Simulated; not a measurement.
Worked example: the barrier

An elementary step of CH₇AlO₃, singlet (AlH₃O₃ ([OH][Al]([OH])[OH]) + CH₄ → CH₅AlO₂ ([CH3][Al]([OH])[OH]) + H₂O (still joined by a long Al–O bond); bonds formed: Al1–C6, O2–H5; bonds broken: H5–C6; bonds weakened to dative contacts: Al1–O2). “Start” is the structure reached by relaxing down from the saddle towards the reactants; PBE0-D4/def2-TZVP structures. The saddle:

Al1  (0.558, 0.166, 0.259)
O2  (-0.003, 1.476, -0.912)
O3  (0.607, 0.545, 1.915)
O4  (1.820, -0.650, -0.552)
H5  (-0.822, 0.597, -0.797)
C6  (-1.366, -0.594, -0.125)
H7  (0.428, 1.501, -1.773)
H8  (1.409, 0.758, 2.387)
H9  (2.428, -1.249, -0.125)
H10  (-1.815, -0.508, 0.868)
H11  (-1.066, -1.631, -0.306)
H12  (-2.177, -0.411, -0.839)
(Å)

Program: an electronic-structure code. Basis: def2-TZVPP and def2-QZVPP. Cores are frozen in the correlated methods.

Energies in eV:

| quantity | saddle | start |
| --- | --- | --- |
| Hartree–Fock, triple zeta (X = 3) | -13842.11031 | -13844.20345 |
| Hartree–Fock, quadruple zeta (X = 4) | -13842.68417 | -13844.78276 |
| MP2 correlation, X = 3 | -27.95402 | -27.34381 |
| MP2 correlation, X = 4 | -30.10704 | -29.48673 |
| CCSD(T) correlation, X = 3 | -29.56170 | -28.99732 |

Question: Work out the barrier at the basis limit: extrapolate Hartree–Fock as E(X) = E∞ + A exp(−7.88 √X) and the MP2 correlation as E(X) = E∞ + B X^−2.97 (the exponents that Neese and Valeev fitted for def2-TZVPP and QZVPP), then add CCSD(T) − MP2 in triple zeta.

Answer: Each step is linear, so take the differences first (saddle − start): Hartree–Fock 2.09314 (X = 3) and 2.09859 (X = 4); MP2 correlation -0.61021 and -0.62031; CCSD(T) correlation -0.56438.
Two points give E∞ = E(4) + w [E(4) − E(3)], with w = 1/(exp(7.88 (2 − √3)) − 1) = 0.1377 for Hartree–Fock and w = 1/((4/3)^2.97 − 1) = 0.7407 for the correlation.
Hartree–Fock: 2.09859 + 0.1377 × 0.00545 = 2.0993 eV.
MP2 correlation: -0.62031 + 0.7407 × (-0.01010) = -0.6278 eV.
CCSD(T) − MP2: -0.56438 − (-0.61021) = 0.0458 eV.
Sum: 2.0993 + (-0.6278) + 0.0458 = 1.5173 eV, or 34.99 kcal/mol. Plain CCSD(T) in triple zeta gives 1.5288 eV, so the larger basis shifts the result by -0.0115 eV.

T1 diagnostic: at most 0.012.

Labels in which every atom is bracketed show which atoms are joined, not bond orders.

For scale, one of the runs: CCSD(T)/def2-TZVPP, 264 basis functions, launched by `dft run in.yaml --threads 8 --pin off --events-out ev --progress --plain --max-ram 19148MiB`. Time: 51 s of wall clock on 8 CPU threads of an Intel Xeon; the host was shared. Peak host memory: 6.8 GiB.
